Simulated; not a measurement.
All-electron atom: Bi4+ in [Xe] 4f14 5d10 6s1. Method: Dirac Kohn-Sham, PBE, spin-unpolarised, spherical densities, point nucleus; computed with a radial shooting solver on a logarithmic mesh with Libxc functionals.

Spin-orbit splittings of the eigenvalues, e(l+1/2) - e(l-1/2), with zeta = 2 splitting/(2l+1) and mean radii in bohr:

| shell | occ. | splitting (eV) | zeta (eV) | <r> j=l-1/2 | <r> j=l+1/2 |
|---|---|---|---|---|---|
| 2p | 6 | 2320 | 1547 | 0.05388 | 0.06293 |
| 3p | 6 | 519.5 | 346.4 | 0.1615 | 0.1780 |
| 3d | 10 | 110.1 | 44.04 | 0.1545 | 0.1595 |
| 4p | 6 | 128.0 | 85.36 | 0.3777 | 0.4124 |
| 4d | 10 | 23.89 | 9.557 | 0.4160 | 0.4271 |
| 4f | 14 | 5.492 | 1.569 | 0.4379 | 0.4441 |
| 5p | 6 | 24.71 | 16.47 | 0.8845 | 0.9725 |
| 5d | 10 | 3.110 | 1.244 | 1.184 | 1.221 |

Run time: the calculation behind this took 0.3 s (wall time) on one thread (processor not recorded).
